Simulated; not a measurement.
Results of a calculation; reference values are marked as such.
Correlation energies from several functionals, in hartree. Species: Ra2+ [Rn]; Tc2+ [Kr] 4d5. Level of theory: non-relativistic Kohn-Sham, LDA (Slater exchange, Perdew-Wang correlation), spin-polarised, spherical densities, point nucleus (a radial shooting solver on a logarithmic mesh with Libxc functionals). Every spin shell is full or empty, so the densities are truly spherical. Functionals are evaluated on that one density, not self-consistently.

functional,Ra2+,Tc2+
PW92,-9.1253,-3.8591
PZ,-9.1362,-3.8511
Wigner,-4.6659,-2.0910
Chachiyo,-9.0292,-3.8023
PBE,-5.3940,-2.1057
PBEsol,-6.0310,-2.3933
P86,-6.0610,-2.3843
r2SCAN,-5.4390,-2.1140
B95,-6.7280,-2.5495
Tao-Mo,-5.2768,-2.0246

Cost: of two timed runs behind this, the shorter took 0.28 s of wall time and the longer 0.44 s, on one thread (processor not recorded).
